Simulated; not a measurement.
All-electron atom: neutral hydrogen in 1s1. Calculated with a radial shooting solver on a logarithmic mesh with Libxc functionals: scalar-relativistic Kohn-Sham, PBE, spin-polarised, spherical densities, point nucleus; open shells are filled with parallel spins first.

Normalised radial functions P(r) = r R(r), r in bohr:

r,1s up
0.09246,0.1710
0.1076,0.1959
0.1253,0.2240
0.1459,0.2553
0.1698,0.2899
0.1977,0.3280
0.2302,0.3692
0.2701,0.4157
0.3144,0.4623
0.3661,0.5102
0.4261,0.5581
0.4961,0.6044
0.5775,0.6469
0.6724,0.6830
0.7827,0.7099
0.9112,0.7247
1.061,0.7246
1.235,0.7073
1.438,0.6717
1.674,0.6182
1.948,0.5490
2.268,0.4684
2.641,0.3821
3.074,0.2965
3.579,0.2172
4.166,0.1488
4.85,0.0940
5.646,0.0540

1s up: eigenvalue -7.595 eV, 0 radial nodes, <r> = 1.54 bohr, 90 % of the charge inside 2.78 bohr.

The calculation behind this took 0.04 s of wall time on one thread (processor not recorded).
